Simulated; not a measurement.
A set of 12 reactions (hydrolysis), with CCSD(T)/CBS values in kJ/mol:

```
                                                                      reaction      ΔE
                                   `NB(F)O[SiH3]` + H₂O → `OB(F)O[SiH3]` + NH₃   -24.1
`[O]=[Mo]([OH])([OH])([F])[Cl]` + H₂O → `[O]=[Mo]([OH])([OH])([OH])[Cl]` + H–F    20.0
                `[CH3][Al]([NH2])[CH2]F` + H₂O → `[CH3][Al]([NH2])[OH]` + `CF`  -158.3
                             `[SiH3][CH2][SnH3]` + H₂O → `O[CH2][SnH3]` + SiH₄   126.2
                        `[GaH2][BH][SiH2]I` + H₂O → `O[SiH2]I` + `[BH2][GaH2]`   -72.4
                             `C[SiH2]O[SiH2]F` + H₂O → `C[SiH2]O[SiH2]O` + H–F    44.7
       `CC1=CC(C)=[O+][B-](C)(F)O1` + H₂O → `CC1=CC(C)=[O+][B-](O)(F)O1` + CH₄   -98.6
                                           `C=NC(C)F` + H₂O → `C=NC(C)O` + H–F    10.1
                                   `NB(F)O[SiH3]` + H₂O → `NB(O)F` + `O[SiH3]`    12.1
                                         `C=CC(O)Cl` + H₂O → `OC(O)Cl` + `C=C`    30.6
                                           `CNC(N)N` + H₂O → `NC(N)O` + CH₃NH₂    19.5
                                 `OC#C[CH2][GaH2]` + H₂O → `OC#CCO` + `[GaH3]`    93.8
```

Gas-phase electronic energies from the program, PBE0-D4/def2-TZVP geometries. CCSD(T)/CBS is the MP2 limit (def2-TZVPP, def2-QZVPP) plus CCSD(T) − MP2 in def2-TZVPP, frozen cores. This one scheme is used for every species. Functionals use def2-TZVPP. B3LYP here is the variant with VWN-RPA as its local correlation; programs differ in this. def2 core potentials past Kr. For Ga, I, Mo, Sn outer-core shells are correlated without core-valence functions, which leaves a few kJ/mol of doubt a bond. Scalar relativity is left out up to krypton. Each species was taken in one conformer, which may not be the lowest. Close contacts that the SMILES don't draw, and that count in the energies: I···B 2.59 Å in `[GaH2][BH][SiH2]I`.

(1) Give the mean, mean absolute and largest difference (level minus CCSD(T)/CBS, kJ/mol) for: PBE-D4, B3LYP-D4, ωB97M-V, B2PLYP, PBE, r2SCAN, PBE0, B3LYP, HF/def2-TZVPP, MP2/def2-TZVPP, SCS-MP2/def2-TZVPP, SCS-MP2/def2-QZVPP, HF/CBS(def2), CCSD/CBS(def2). (Best estimate.)

The largest T1 diagnostic in the set is 0.024, for `[O]=[Mo]([OH])([OH])([F])[Cl]` (customary mark 0.02).

CCSD(T)/CBS is a level of theory with its own doubt, and the functionals carry their triple-zeta basis error, so these figures describe this set and don't rank the functionals.

Answers

(1) The calculation gave: 
| level | mean | mean absolute | largest |
| --- | --- | --- | --- |
| PBE-D4 | -0.1 | 8.2 | 23.4 |
| B3LYP-D4 | -4.5 | 7.0 | -17.4 |
| ωB97M-V | -4.0 | 6.5 | -14.4 |
| B2PLYP | -6.3 | 8.8 | -19.4 |
| PBE | -2.5 | 9.5 | -21.8 |
| r2SCAN | -4.2 | 8.0 | -13.9 |
| PBE0 | -3.1 | 6.8 | -13.9 |
| B3LYP | -8.4 | 12.9 | -25.9 |
| HF/def2-TZVPP | -15.7 | 21.2 | -75.4 |
| MP2/def2-TZVPP | -1.2 | 3.1 | -7.5 |
| SCS-MP2/def2-TZVPP | -4.8 | 5.0 | -16.0 |
| SCS-MP2/def2-QZVPP | -2.9 | 3.3 | -15.0 |
| HF/CBS(def2) | -15.2 | 21.5 | -77.1 |
| CCSD/CBS(def2) | -1.5 | 2.4 | -12.1 |

Wall times of runs on species here (2 to 20 atoms): PBE-D4/def2-TZVPP single point (34 runs), 0.2 to 12 s each on 2 to 4 threads, plus one NVIDIA H100 GPU for 2 of the runs; B3LYP-D4/def2-TZVPP single point (34 runs), 0.25 to 15 s each on 2 to 4 threads, plus one NVIDIA H100 GPU for 2 of the runs; wB97M-V/def2-TZVPP single point (34 runs), 0.55 to 28 s each on 2 to 4 threads, plus one NVIDIA H100 GPU for 2 of the runs; CCSD(T)/def2-QZVPP single point (8 runs), 0.75 to 29 s each on 2 threads, plus one NVIDIA H100 GPU for one of the runs; PBE0-D4/def2-TZVP relaxation (34 runs), 0.76 s to 4 min each on 2 to 4 threads, plus one NVIDIA H100 GPU for 3 of the runs; PBE0-D4/def2-TZVP vibrational analysis (29 runs), 0.8 s to 4.7 min each on 2 to 4 threads. They ran on various AMD EPYC, Arm Neoverse and Intel Xeon processors (where recorded). Some hosts and some GPUs were shared, so the times are rough. The program was a development build.
